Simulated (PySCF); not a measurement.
# Stationary points of LrSCl

Method: PBE0 in PySCF with Lr Stuttgart RSC 1997 with ECP60, S def2-SVP, Cl def2-SVP; scalar-relativistic core potentials, no spin–orbit coupling; density-fitted integrals.

Relaxations began from a few typed shapes. The search is not exhaustive: other isomers or separated fragments can lie lower, and high-lying points may rest on an excited occupation.

Problem. Which is the lowest minimum found?
A. singlet Cs: Lr–Cl 2.431 Å, Lr–S 2.293 Å; Cl–Lr–S 112.5°
B. singlet C∞v: Lr–Cl 2.537 Å, Lr–S 2.339 Å; Cl–Lr–S 180.0°

Solution. A. The others lie at 56.9 (singlet C∞v, a saddle point) kJ/mol above it.

Formally Lr is in oxidation state +3, d0. The polar-tensor charge on Lr, 1.34, is far below the formal one.

For the lowest minimum: spin–orbit coupling, left out here, can matter for elements this heavy.

Of two timed runs behind this (inputs of 3 atoms), the shorter took 31 s of wall time and the longer 58 s, on 4 threads (processor not recorded).
